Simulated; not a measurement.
Values are calculated unless marked as measured or tabulated.
Species: H. Configuration: 1s1.

Level of theory: scalar-relativistic Kohn-Sham, SCAN, spin-unpolarised, spherical densities, finite nucleus; meta-GGA in the generalised Kohn-Sham scheme; Gaussian nuclear charge, rms radius 0.8783 fm; without spin polarisation the odd electron is poorly described (a radial shooting solver on a logarithmic mesh with Libxc functionals).

Energy parts (hartree):
| part | energy |
|---|---|
| total | -0.45287 |
| kinetic | 0.44109 |
| electron-nucleus | -0.93856 |
| Hartree | 0.28910 |
| exchange-correlation | -0.24450 |

Orbitals (lengths in bohr, moments of r in powers of bohr; <r^-3> diverges for s and p1/2):
| orbital | occ. | eigenvalue (hartree) | <r> | <r^-3> |
|---|---|---|---|---|
| 1s | 1 | -0.24440 | 1.634 | - |

The highest occupied level is 1s at -6.650 eV. Summed over all electrons, <r^2> = 3.627 bohr^2, which gives a Langevin (diamagnetic) susceptibility term of -2.87 x 10^-6 cm^3/mol. The electron density at the nucleus is 0.2837 e/bohr^3 (large components only). The density falls to 0.001 e/bohr^3 at r = 3.00 bohr.

The run behind this needed 0.05 s on one thread (processor not recorded).
